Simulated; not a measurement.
`C[Te][AsH]O` + `CBNC` → `CB[Te]C` + `CN[AsH]O`  (redistribution)

Calculated with an electronic-structure code (gas phase, PBE0-D4/def2-TZVP geometries, no zero-point term in ΔE). CCSD(T)/CBS adds triple-zeta CCSD(T) − MP2 to the extrapolated MP2 energy (def2 sets, frozen cores). DFT in def2-TZVPP. def2 core potentials past Kr. For As, Te outer-core shells are correlated without core-valence functions, which leaves a few kJ/mol of doubt a bond. Scalar relativity is left out up to krypton. Each species was taken in one conformer, which may not be the lowest.

Is it downhill or uphill in electronic energy at CCSD(T)/CBS, and by how much? (Estimate.)

Computed: Uphill: ΔE = +30.2 kcal/mol.

What do these levels give: PBE0-D4, r2SCAN, CCSD/def2-TZVPP, HF/def2-QZVPP, MP2/def2-QZVPP, SCS-MP2/def2-QZVPP? (An estimate is asked.)

The calculation gave: PBE0-D4 32.5, r2SCAN 32.2, CCSD/def2-TZVPP 29.3, HF/def2-QZVPP 32.5, MP2/def2-QZVPP 29.4, SCS-MP2/def2-QZVPP 29.7 kcal/mol.

Largest T1 diagnostic among the species: 0.013.

In def2-TZVPP, CCSD(T) changes the Hartree–Fock value by −3.7 kcal/mol (the triples alone add −0.5 kcal/mol) and MP2 changes it by −3.9 kcal/mol.

Wall-clock times of runs on species here (9 to 12 atoms): PBE0-D4/def2-TZVPP single point (4 runs), 2.7 to 4.1 s each; CCSD(T)/def2-TZVPP single point (4 runs), 2.3 to 4.6 min each. They ran on 2 to 4 threads of Arm Neoverse N1 or Arm Neoverse V1 (where recorded). Some hosts were shared, and the program was a development build.
